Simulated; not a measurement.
The gradient vanishes at this geometry of [W(O)2(OH)2]+.

```xyz
7

W      0.2635     0.0015     0.0363
O      1.5784     0.7591    -0.8652
O      1.2797    -0.7477     1.2670
O     -0.6646    -1.2261    -0.9624
H     -0.5669    -2.0306    -1.5086
O     -0.9129     1.2243     0.7342
H     -0.9771     2.0194     1.2987
```
Charge +1, spin multiplicity 2.

### Question
Minimum or saddle, according to PBE/def2-TZVP with def2 ECPs, unrestricted?

### Answer
Minimum. Vibrational wavenumbers (cm⁻¹): 75, 190, 207, 213, 216, 245, 246, 413, 436, 604, 789, 805, 920, 3665, 3676. No other multiplicity that converged ends lower. At this point <S²> = 0.77. Spin–orbit coupling is left out, which matters for heavy atoms.
